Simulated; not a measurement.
One change: `CCCCOC(=O)CCCl` becomes `C=CC(=O)OCCCC`.

PBE0-D4/def2-TZVP geometries, multiplicity 1. Each molecule was computed in one conformer, which needn't be the lowest.

| property | `CCCCOC(=O)CCCl` |
| --- | --- |
| HOMO energy (B3LYP/def2-TZVPP) / eV | -7.91 |
| LUMO energy (PBE/def2-TZVPP) / eV | -1.01 |
| LUMO energy (PBE0/def2-TZVPP) / eV | 0.12 |
| LUMO energy (ωB97M-V/def2-TZVPP) / eV | 2.21 |
| HOMO–LUMO gap (B3LYP/def2-TZVPP) / eV | 7.74 |
| HOMO–LUMO gap (ωB97M-V/def2-TZVPP) / eV | 12.76 |

(1) What does the change do to each property? (Estimate.)

## Answers

(1) The calculation gave: 
```csv
property,`C=CC(=O)OCCCC`,shift
HOMO energy (B3LYP/def2-TZVPP) / eV,-7.74,0.17
LUMO energy (PBE/def2-TZVPP) / eV,-2.28,-1.27
LUMO energy (PBE0/def2-TZVPP) / eV,-1.32,-1.44
LUMO energy (ωB97M-V/def2-TZVPP) / eV,0.84,-1.37
HOMO–LUMO gap (B3LYP/def2-TZVPP) / eV,6.19,-1.55
HOMO–LUMO gap (ωB97M-V/def2-TZVPP) / eV,11.30,-1.46
```

With PBE0 the HOMO rises by 0.17 eV and the LUMO falls by 1.44 eV, so the gap narrows by about 1.61 eV. PBE moves the HOMO by 0.22 eV and ωB97M-V by 0.10 eV.

B3LYP here is the variant with VWN-RPA as its local correlation; programs differ in this.

Positive LUMOs are unbound, so they and the gaps depend on the basis.

Wall times of runs on species here (21 to 23 atoms): PBE0-D4/def2-TZVPP single point (2 runs), 2.4 to 4.8 s each; PBE0-D4/def2-TZVP relaxation (2 runs), 37 to 38 s each. They ran on one NVIDIA H100 GPU, with 4 to 5 threads of AMD EPYC 7R13. The hosts and some GPUs were shared, so the times are rough. The program was a development build.
